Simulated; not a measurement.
Isolated molecules relaxed with PBE0-D4/def2-TZVP; ΔE leaves out vibrations. CCSD(T)/CBS adds triple-zeta CCSD(T) − MP2 to the extrapolated MP2 energy (def2 sets, frozen cores). DFT in def2-TZVPP. def2 core potentials past Kr. For Br, In outer-core shells are correlated without core-valence functions, which leaves a few kJ/mol of doubt a bond. Scalar relativity is left out up to krypton. One conformer a species, not always the lowest.

Consider the redistribution: `O[Si](Cl)(Br)Br` + `C[O][InH][Cl]` → `O[SiH](Cl)Br` + `C[O][In]([Cl])[Br]`.

CCSD(T)/CBS gives -0.35 eV.

(1) Another level gave -0.26 eV. Which?
A. r2SCANh-D4/def2-TZVPP
B. HF/def2-TZVPP
C. BHLYP-D4/def2-TZVPP
D. PBE-D4/def2-TZVPP

(2) What do rigid-rotor, harmonic-oscillator terms from PBE0-D4/def2-TZVP frequencies (298.15 K, 1 bar) make of the CCSD(T)/CBS value? (Best estimate.)

Largest T1 diagnostic among the species: 0.016.

Results:

(1) D. PBE-D4 -0.26, BHLYP-D4 -0.38, r2SCANh-D4 -0.31, HF/def2-TZVPP -0.59 eV.

(2) The program gave: ΔZPE = +0.06 eV, ΔH = -0.30 eV, ΔS = 14 J/(mol·K), ΔG = -0.34 eV. Modes under 50 cm⁻¹ make the entropy rough.

The D4 term adds +0.09 eV with B3LYP and +0.04 eV with PBE0; it sums over pairs of atoms, weighted by their polarisabilities, and B3LYP, whose exchange is more repulsive, gets the larger term. In def2-TZVPP, CCSD(T) changes the Hartree–Fock value by +0.23 eV (the triples alone add +0.02 eV) and MP2 changes it by +0.26 eV. At CCSD(T), def2-SVP lies −0.14 eV from the extrapolated value and def2-TZVPP −0.01 eV.

B3LYP here is the variant with VWN-RPA as its local correlation; programs differ in this.

CCSD(T)/CBS has its own doubt, a few kJ/mol and more with outer-core shells, so smaller differences from it don't rank the levels.

Wall-clock times of runs on species here (6 to 8 atoms): PBE-D4/def2-TZVPP single point (4 runs), 1.6 to 4.2 s each on 2 to 4 threads; PBE0-D4/def2-TZVP vibrational analysis (4 runs), 1.7 to 2.7 min each on 2 to 4 threads, plus one NVIDIA H100 GPU for one of the runs. The processor was AMD EPYC 7R13 (where recorded). Some hosts and some GPUs were shared with other jobs. The program was a development build.
